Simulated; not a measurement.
Input (CAM-B3LYP/def2-TZVPD):

Input:
```yaml
crystal:
  periodic: [false, false, false]
  atoms:
    - {symbol: Ge, position_ang: [-0.01426658, -0.01909977, 0.97225137]}
    - {symbol: I, position_ang: [1.17561757, -1.89115665, -0.31358715]}
    - {symbol: I, position_ang: [-1.16700379, 1.90268858, -0.27343255]}
basis:
  gaussian:
    orbitals: def2-TZVPD
hamiltonian:
  xc: {name: CAM-B3LYP}
total_charge: 1
magnetization: {spin_polarized: true, initial_magnetization: 1}
```

Output:

```
Functional definition: CAM-B3LYP
integrals: 0.14 GiB planned
1300 factors; their error is unknown
integrals: 0.17 GiB planned
325 factors; integrals over basis functions are off by at most 3.7e-4 eV
mean field: 1.85 GiB planned
mean field evaluation 1: about -72714.2524 eV, gradient 1.9e1 eV
mean field evaluation 2: about -72712.2784 eV, gradient 3.0e1 eV
mean field evaluation 4: about -72716.2608 eV, gradient 9.0e-1 eV
mean field evaluation 8: about -72716.2738 eV, gradient 4.8e-2 eV
mean field evaluation 16: about -72716.8035 eV, gradient 1.4e-3 eV
mean field -72716.80354314 eV, -2672.2932409908 hartree, gradient 2.3e-5 eV, S^2 0.768526; 2 other end points of the search recorded, 0 dependent functions left out
reference -72716.80365329 eV, -2672.2932450384 hartree; 41, 40 occupied and 131, 132 virtual orbitals, 1300 factors
Total energy: -72716.80365329 eV, -2672.2932450384 hartree
```
